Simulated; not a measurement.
Values are calculated unless marked as measured or tabulated.
Spin polarisation of the 5f8 shell in the berkelium ion Bk3+. Start: [Rn] 5f(up 4, down 4); electrons of 5f are moved from spin down to spin up, other shells keep equal spins. Code: a radial shooting solver on a logarithmic mesh with Libxc functionals. Model: scalar-relativistic Kohn-Sham, r2SCAN, spin-polarised, spherical densities, finite nucleus; meta-GGA in the generalised Kohn-Sham scheme; Fermi nuclear charge, rms radius of each element as measured or else 0.836 A^(1/3) + 0.57 fm.

moment (Bohr magnetons)  E - E(0) (eV)  e(5f up) (eV)  e(5f down) (eV)  6p down minus up (eV)
0                                0.000        -31.623          -31.623                 0.000
1                               -0.201        -32.012          -31.207                  0.424
2                               -0.806        -32.373          -30.761                  0.850
3                               -1.815        -32.708          -30.285                  1.280
4                               -3.231        -33.017          -29.776                  1.716
5                               -5.058        -33.300          -29.234                  2.160
6                               -7.299        -33.556          -28.656                  2.615

At moment 6 the spin-polarisation energy is -7.299 eV and the 5f exchange splitting 4.900 eV, that is 0.817 eV per Bohr magneton; E = -I m^2/4 would give I = 0.811 eV.

Timing: 7 timed runs behind this needed 0.24 s of wall time each, on one thread (processor not recorded).
